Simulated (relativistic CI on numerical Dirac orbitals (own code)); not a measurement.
Cn LIII: computed level list

Method of calculation: Dirac-Coulomb-Breit CI, orbitals from a KLI potential per configuration, model QED (radiative potential, 1s self-energy scaled to tabulated hydrogen-like ionisation energies up to Z = 110 and extrapolated), unscaled Slater integrals (own radial code, finite nucleus).

CI space (outside the closed core [Kr]): 4d¹⁰4f¹⁴, 4d¹⁰4f¹³5s, 4d¹⁰4f¹²5s², 4d¹⁰4f¹³5p, 4d¹⁰4f¹²5s5p, 4d⁹4f¹⁴5s, 4d¹⁰4f¹³5d, 4d⁹4f¹³5s², 4d¹⁰4f¹²5s5d, 4d¹⁰4f¹²5p², 4d¹⁰4f¹³5f, 4d⁹4f¹³5s5p, 4d⁹4f¹⁴5p, 4d¹⁰4f¹²5p5d, 4d¹⁰4f¹³6s, 4d⁸4f¹⁴5s². Levels of other configurations are missing.

```tsv
No.	Configuration	Term	J	E (eV)	%	Next component (%)
1	4d¹⁰4f¹⁴	¹S	0	0.000	100	
2	4d¹⁰4f¹³5s	³F°	4	404.729	100	
3	4d¹⁰4f¹³5s	¹F°	3	406.037	54	46 ³F°
4	4d¹⁰4f¹³5s	³F°	2	442.579	100	
5	4d¹⁰4f¹³5s	³F°	3	443.643	54	46 ¹F°
6	4d¹⁰4f¹³5p	³D	3	518.780	56	29 ³F
7	4d¹⁰4f¹³5p	³G	4	519.754	42	33 ¹G
8	4d¹⁰4f¹³5p	³G	3	556.820	74	18 ¹F
9	4d¹⁰4f¹³5p	³F	2	558.732	44	33 ¹D
10	4d¹⁰4f¹³5p	¹D	2	802.934	54	42 ³D
11	4d¹⁰4f¹³5p	³G	5	803.044	100	
12	4d¹⁰4f¹³5p	¹F	3	805.112	43	40 ³D
13	4d¹⁰4f¹³5p	³F	4	807.582	72	24 ¹G
14	4d¹⁰4f¹²5s²	³H	6	821.581	92	8 ¹I
15	4d¹⁰4f¹²5s²	³F	4	823.691	60	36 ¹G
16	4d¹⁰4f¹²5s²	¹D	2	831.977	52	30 ³P
17	4d¹⁰4f¹³5p	³D	1	838.445	100	
18	4d¹⁰4f¹³5p	³G	4	841.898	54	42 ¹G
19	4d¹⁰4f¹³5p	³F	2	843.145	53	34 ³D
20	4d¹⁰4f¹³5p	³F	3	845.063	49	25 ¹F
21	4d¹⁰4f¹²5s²	³P	0	845.477	55	45 ¹S
22	4d¹⁰4f¹²5s²	³H	5	858.466	100	
23	4d¹⁰4f¹²5s²	¹G	4	861.239	38	36 ³F
24	4d¹⁰4f¹²5s²	³F	3	861.966	100	
25	4d¹⁰4f¹²5s²	³P	2	869.224	57	38 ³F
26	4d¹⁰4f¹²5s²	¹I	6	870.673	92	8 ³H
27	4d¹⁰4f¹²5s²	³P	1	874.145	100	
28	4d¹⁰4f¹²5s²	³H	4	897.791	71	25 ¹G
29	4d¹⁰4f¹²5s²	³F	2	904.791	44	43 ¹D
30	4d¹⁰4f¹²5s²	¹S	0	921.813	55	45 ³P
```

Energies count from the lowest computed level; ° marks odd parity.

The mean weight of the leading LS term, summed over parents, in these 30 levels is 69 %, and that of the leading jj configuration (from the same eigenvectors) 99 %, so jj coupling describes them better and the LS labels are nominal.

At this charge energies of transitions that change n are usually good to better than 1 %, and those within a shell (Δn = 0) to a few per cent.

LS names give the leading component of a level, which can be under half, so a name can repeat, a term be missing and a line seem to break the LS rules.

Run time: the calculation behind this took 1.4 s (wall time) on one thread (processor not recorded).
